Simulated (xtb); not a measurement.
xtb input (GFN2-xTB):

```bash
xtb mol.xyz --gfn 2 --ohess tight --chrg 1 --uhf 1
```
mol.xyz:
```
2

Cl     1.14334343    -0.03024903     0.03266409
I     -1.13837902     0.00486495    -0.01974465
```

Output:

```
-----------------------------------------------------------
     |                   =====================                   |
     |                           x T B                           |
     |                   =====================                   |
     |                         S. Grimme                         |
     |          Mulliken Center for Theoretical Chemistry        |
     |                    University of Bonn                     |
      -----------------------------------------------------------

   xtb is free software: you can redistribute it and/or modify it under
   the terms of the GNU Lesser General Public License as published by
   the Free Software Foundation, either version 3 of the License, or
   (at your option) any later version.

   xtb is distributed in the hope that it will be useful,
   but WITHOUT ANY WARRANTY; without even the implied warranty of
   MERCHANTABILITY or FITNESS FOR A PARTICULAR PURPOSE.  See the
   GNU Lesser General Public License for more details.

   Cite this work as:
   * C. Bannwarth, E. Caldeweyher, S. Ehlert, A. Hansen, P. Pracht,
     J. Seibert, S. Spicher, S. Grimme, WIREs Comput. Mol. Sci., 2020, 11,
     e01493. DOI: 10.1002/wcms.1493

   for GFN2-xTB:
   * C. Bannwarth, S. Ehlert and S. Grimme., J. Chem. Theory Comput., 2019,
     15, 1652-1671. DOI: 10.1021/acs.jctc.8b01176
   for GFN1-xTB:
   * S. Grimme, C. Bannwarth, P. Shushkov, J. Chem. Theory Comput., 2017,
     13, 1989-2009. DOI: 10.1021/acs.jctc.7b00118
   for GFN0-xTB:
   * P. Pracht, E. Caldeweyher, S. Ehlert, S. Grimme, ChemRxiv, 2019, preprint.
     DOI: 10.26434/chemrxiv.8326202.v1
   for GFN-FF:
   * S. Spicher and S. Grimme, Angew. Chem. Int. Ed., 2020, 59, 15665-15673.
     DOI: 10.1002/anie.202004239

   for ALPB and GBSA implicit solvation:
   * S. Ehlert, M. Stahn, S. Spicher, S. Grimme, J. Chem. Theory Comput.,
     2021, 17, 4250-4261. DOI: 10.1021/acs.jctc.1c00471

   for ddCOSMO and CPCM-X implicit solvation:
   * M. Stahn, S. Ehlert, S. Grimme, J. Phys. Chem. A,
     2023, XX, XXXX-XXXX. DOI: 10.1021/acs.jpca.3c04382

   for DFT-D4:
   * E. Caldeweyher, C. Bannwarth and S. Grimme, J. Chem. Phys., 2017,
     147, 034112. DOI: 10.1063/1.4993215
   * E. Caldeweyher, S. Ehlert, A. Hansen, H. Neugebauer, S. Spicher,
     C. Bannwarth and S. Grimme, J. Chem. Phys., 2019, 150, 154122.
     DOI: 10.1063/1.5090222
   * E. Caldeweyher, J.-M. Mewes, S. Ehlert and S. Grimme, Phys. Chem. Chem. Phys.
     2020, 22, 8499-8512. DOI: 10.1039/D0CP00502A

   for sTDA-xTB:
   * S. Grimme and C. Bannwarth, J. Chem. Phys., 2016, 145, 054103.
     DOI: 10.1063/1.4959605

   in the mass-spec context:
   * V. Asgeirsson, C. Bauer and S. Grimme, Chem. Sci., 2017, 8, 4879.
[...]
Topologies differ in total number of bonds
Writing topology from bond orders to xtbtopo.mol

molecular dipole:
Molecule has the following symmetry elements: (Cinf) (sigma)
It seems to be the Cinfv point group
                 x           y           z       tot (Debye)
 q only:       -0.123      -0.022       0.009
   full:        0.426      -0.030       0.022       1.086
molecular quadrupole (traceless):
                xx          xy          yy          xz          yz          zz
 q only:        4.443      -0.098      -2.222       0.151      -0.003      -2.221
  q+dip:        4.057      -0.109      -2.029       0.148      -0.003      -2.028
   full:        4.898      -0.128      -2.449       0.177      -0.004      -2.448

           -------------------------------------------------
          |                Geometry Summary                 |
           -------------------------------------------------

      molecular mass/u    :      162.3574095
   center of mass at/Å    :       -0.6260207      -0.0030166      -0.0079741
  moments of inertia/u·Å² :       -0.2682524E-13   0.1381102E+03   0.1381102E+03
rotational constants/cm⁻¹ :       -0.6284242E+15   0.1220593E+00   0.1220593E+00

 * 1 selected distances

     #   Z          #   Z                                           value/Å
     0   0          0   0                                         0.0000000 (max)

 * 0 distinct bonds (by element types)

   Z      Z             #   av. dist./Å        max./Å        min./Å

           -------------------------------------------------
          |               Frequency Printout                |
           -------------------------------------------------
 vibrational frequencies (cm⁻¹)
eigval :        0.00     0.00     0.00     0.00     0.00   396.11
 reduced masses (amu)
   1: 55.42   2: 55.42   3:106.93   4:106.93   5:106.93   6: 55.42
 IR intensities (km·mol⁻¹)
   1:  5.08   2:  5.08   3:  6.00   4:  6.00   5:  6.00   6: 13.78
 Raman intensities (Ä⁴*amu⁻¹)
   1:  0.00   2:  0.00   3:  0.00   4:  0.00   5:  0.00   6:  0.00
 output can be read by thermo (or use thermo option).
 writing <g98.out> molden fake output.
 recommended (thermochemical) frequency scaling factor: 1.0
           -------------------------------------------------
          |             Thermodynamic Functions             |
           -------------------------------------------------

cin symmetry found (for desy threshold:  0.10E+00) used in thermo

          ...................................................
          :                      SETUP                      :
          :.................................................:
          :  # frequencies                           1      :
          :  # imaginary freq.                       0      :
          :  linear?                              true      :
          :  only rotor calc.                    false      :
          :  symmetry                              cin      :
          :  rotational number                       1      :
          :  scaling factor                  1.0000000      :
          :  rotor cutoff                   50.0000000 cm⁻¹ :
          :  imag. cutoff                  -20.0000000 cm⁻¹ :
          :.................................................:

    mode    ω/cm⁻¹     T·S(HO)/kcal·mol⁻¹    T·S(FR)/kcal·mol⁻¹   T·S(vib)
   ------------------------------------------------------------------------
   ------------------------------------------------------------------------

   temp. (K)  partition function   enthalpy   heat capacity  entropy
                                   cal/mol     cal/K/mol   cal/K/mol   J/K/mol
 298.15  VIB   1.17                  196.513      1.478      0.977
         ROT  0.170E+04              592.502      1.987     16.767
         INT  0.199E+04              789.015      3.466     17.744
         TR   0.200E+28             1481.254      4.968     41.144
         TOT                        2270.2689     8.4338    58.8877   246.3862

       T/K    H(0)-H(T)+PV         H(T)/Eh          T*S/Eh         G(T)/Eh
   ------------------------------------------------------------------------
    298.15    0.361790E-02    0.452032E-02    0.279795E-01   -0.234591E-01
   ------------------------------------------------------------------------
Note: The following floating-point exceptions are signalling: IEEE_UNDERFLOW_FLAG IEEE_DENORMAL
normal termination of xtb

         :::::::::::::::::::::::::::::::::::::::::::::::::::::
         ::                  THERMODYNAMIC                  ::
         :::::::::::::::::::::::::::::::::::::::::::::::::::::
         :: total free energy          -7.822002183734 Eh   ::
         ::.................................................::
         :: total energy               -7.798543045640 Eh   ::
         :: zero point energy           0.000902413780 Eh   ::
         :: G(RRHO) w/o ZPVE           -0.024361551874 Eh   ::
         :: G(RRHO) contrib.           -0.023459138094 Eh   ::
         :::::::::::::::::::::::::::::::::::::::::::::::::::::

optimized geometry written to: xtbopt.xyz

           -------------------------------------------------
          | TOTAL ENERGY               -7.798543045640 Eh   |
          | TOTAL ENTHALPY             -7.794022728067 Eh   |
          | TOTAL FREE ENERGY          -7.822002183734 Eh   |
          | GRADIENT NORM               0.000307927963 Eh/α |
          | HOMO-LUMO GAP               3.542696924477 eV   |
           -------------------------------------------------

------------------------------------------------------------------------
------------------------------------------------------------------------
 total:
 SCF:
 ANC optimizer:
 analytical hessian:
```
